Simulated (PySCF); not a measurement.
Constitutional and geometric isomers with formula C5H10. Isolated molecules, 0 K electronic values unless said otherwise. One relaxed conformer stands for each flexible species; it need not be the lowest. Strings in code marks are SMILES.

These are PySCF with PBE-D3(BJ)/def2-TZVP // PBE0-D3(BJ)/def2-TZVP values and carry that method's errors. All candidates: neutral, multiplicity 1. 

The HOMO–LUMO gap is 6.85 eV and the HOMO comes out as -6.34 eV.

Task: Identify which member has these values.
A) `CC1CCC1`
B) `C[C@@H]1C[C@H]1C`
C) `C/C=C/CC` (C–C–C–C torsion 119°)
D) `CC1(C)CC1`

Result: D, `CC1(C)CC1`. The others give `C[C@@H]1C[C@H]1C`: 7.09 eV, -6.34 eV; `C/C=C/CC` (C–C–C–C torsion 119°): 5.44 eV, -5.81 eV; `CC1CCC1`: 7.52 eV, -6.99 eV
